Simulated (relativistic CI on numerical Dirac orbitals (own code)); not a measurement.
Calculated at this level of theory: Dirac-Coulomb-Breit CI, orbitals from a KLI potential per configuration, model QED (radiative potential, 1s self-energy scaled to tabulated hydrogen-like ionisation energies), unscaled Slater integrals (own radial code, finite nucleus).

The strongest absorption lines from the ground level of an ion, among the configurations computed and to levels below about 85.7 eV (vacuum wavelength in Å, gf): 149.72 (0.14), 149.87 (0.21), 153.29 (0.12), 154.64 (0.66), 161.34 (0.12), 162.11 (1), 162.22 (0.86), 164.78 (0.34).

(1) Which ion is it?
A. At12+
B. At14+
C. At10+
D. Fr14+

Results:

(1) A. At12+ has 73 electrons and the ground level 5s²5p⁶5d⁵ ⁶S5/2; the strongest line goes to 5s²5p⁶5d⁴6p ⁴D°7/2. The pattern of lines fixes the number of electrons, and along that sequence the line energies rise steadily with the charge (about as its square where n changes within one kind of shell, about linearly where n is kept but much faster in heavy ions where fine structure, which grows about as Z⁴, sets the gap, and irregularly where shells cross), which fixes Z. Configurations outside the model, such as inner-shell arrays, can give stronger lines. At this charge energies of transitions that change n are usually good to better than 1 %, and those within a shell (Δn = 0) to a few per cent. Terms inside the open d or f shell come out 10 to 20 % too wide with unscaled integrals. Levels and lines within the n = 5 or 6 shells can be off by up to 10 % or somewhat more, and those that change n by about 2 %, since core polarisation is missing.

LS names give the leading component of a level, which can be under half, so a name can repeat, a term be missing and a line seem to break the LS rules.

Time and hardware: the calculation behind this took 1.4 s of wall time on one thread of Intel Xeon 6975P-C (Granite Rapids). The host was shared with other jobs.
